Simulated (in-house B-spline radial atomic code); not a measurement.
## Ionising the rutherfordium ion Rf⁶⁷⁺ with different functionals

Computed with a radial B-spline atomic code at the basis-set limit: scalar-relativistic (spin-free X2C) Hamiltonian, Fermi nucleus of rms radius 5.95324 fm, spin-polarised at highest spin, spherical fractional occupations for the functionals. The ionisation energy is the difference of two self-consistent energies, [Kr] 4d1 → [Ar] 3d10 4s2 4p6, without Breit or QED terms; ε is the level of the shell that loses the electron (its least bound occupied spin orbital). There is no spin-orbit coupling in this Hamiltonian.

Hybrids are left out here: with spherical fractional occupations of an open shell their exact exchange keeps a self-interaction that integer-occupation calculations don't have.

| method | rung | ΔSCF (eV) | -ε(4d) (eV) |
| --- | --- | --- | --- |
| LDA PW92 | LDA | 4702.4 | 4657.9 |
| OLYP | GGA | 4707.2 | 4663.1 |
| RPBE | GGA | 4702.0 | 4657.8 |
| M06-L | meta-GGA | 4699.6 | 4656.5 |
| TPSS | meta-GGA | 4701.0 | 4656.9 |

(1) How do they compare with the NIST value?

## Answers

(1) NIST lists 4760 eV ± 40 (tabulated theory, ground level to ground level). Errors run from -60.4 to -52.8 eV; all lie within about twice that uncertainty, so the table can't rank the methods.

Cost: 5 timed runs behind this needed 0.15 to 1.9 s of wall time each (median 0.25 s), on one thread (processor not recorded).
